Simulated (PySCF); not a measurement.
Fine-structure interval along the 17-electron series

Calculated with PySCF 2.14 and a two-component X2C-1e Hamiltonian (Gaussian nucleus, no Breit or QED terms), each ion in its own even-tempered basis scaled to its charge; GMP2 freezes 1s2 and drops the highest virtual spinors. Values in cm⁻¹.

```tsv
ion	configuration	GHF (screened spin-orbit)	GMP2 (screened spin-orbit)	GHF (bare spin-orbit)
Cm⁷⁹⁺	[Ne] 3s2 3p5	10330000	10328000	10601000
Cf⁸¹⁺	[Ne] 3s2 3p5	11500000	11499000	11800000
```

Q: Fill in the row of Bk⁸⁰⁺.

A: configuration: [Ne] 3s2 3p5; GHF (screened spin-orbit): 10901000; GMP2 (screened spin-orbit): 10900000; GHF (bare spin-orbit): 11186000.
